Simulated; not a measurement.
Nd IV, 57 electrons, occupied as [Xe] 4f3 (the NIST ground configuration).

Method: scalar-relativistic Kohn-Sham, PBE, spin-polarised, spherical densities, finite nucleus; open shells are filled with parallel spins first (spin-orbit coupling, left out, can overturn this in heavy ions); Fermi nuclear charge, rms radius 4.9123 fm; computed with a radial shooting solver on a logarithmic mesh with Libxc functionals.

Energy parts (Ry):
| part | energy |
|---|---|
| total | -19244.1741 |
| kinetic | 20480.1446 |
| electron-nucleus | -46611.9427 |
| Hartree | 7330.1163 |
| exchange-correlation | -442.4922 |

Orbitals (lengths in bohr, moments of r in powers of bohr):
| orbital | occ. | eigenvalue (Ry) | <r^2> |
|---|---|---|---|
| 1s up | 1 | -3191.883 | 0.0007600 |
| 1s down | 1 | -3191.883 | 0.0007600 |
| 2s up | 1 | -518.1639 | 0.01203 |
| 2s down | 1 | -518.1633 | 0.01203 |
| 2p up | 3 | -463.4665 | 0.009625 |
| 2p down | 3 | -463.4661 | 0.009625 |
| 3s up | 1 | -114.2594 | 0.08107 |
| 3s down | 1 | -114.1929 | 0.08100 |
| 3p up | 3 | -97.00650 | 0.08112 |
| 3p down | 3 | -96.94028 | 0.08104 |
| 3d up | 5 | -73.05538 | 0.06886 |
| 3d down | 5 | -73.00419 | 0.06876 |
| 4s up | 1 | -24.60460 | 0.4149 |
| 4s down | 1 | -24.42595 | 0.4146 |
| 4p up | 3 | -18.94310 | 0.4681 |
| 4p down | 3 | -18.76363 | 0.4679 |
| 4d up | 5 | -10.88873 | 0.5732 |
| 4d down | 5 | -10.70888 | 0.5738 |
| 4f up | 3 | -2.32946 | 1.191 |
| 4f down | 0 | -2.16881 | 1.257 |
| 5s up | 1 | -5.00171 | 2.295 |
| 5s down | 1 | -4.89779 | 2.333 |
| 5p up | 3 | -3.56592 | 3.021 |
| 5p down | 3 | -3.48715 | 3.084 |
| 5d up | 0 | -1.79009 | 5.800 |
| 5d down | 0 | -1.75108 | 5.974 |
| 6s up | 0 | -1.57677 | 11.81 |
| 6s down | 0 | -1.55593 | 12.01 |

The highest occupied level is 4f up at -31.694 eV. For comparison, the ionisation energy in NIST's Atomic Spectra Database is 40.60 eV (semi-empirical). In exact Kohn-Sham theory the highest level is minus the ionisation energy, but local and semilocal functionals leave it too shallow, through self-interaction and a potential that decays too fast; potentials with the right tail come closer. The spin density at the nucleus is 0.428 e/bohr^3 (1s 0.007, 2s -0.221, 3s -4.958, 4s -0.185, 5s 5.786).

Cost: the run behind this needed 0.33 s (wall time) on one thread of Arm Neoverse N1. The host was shared, so the time is rough.
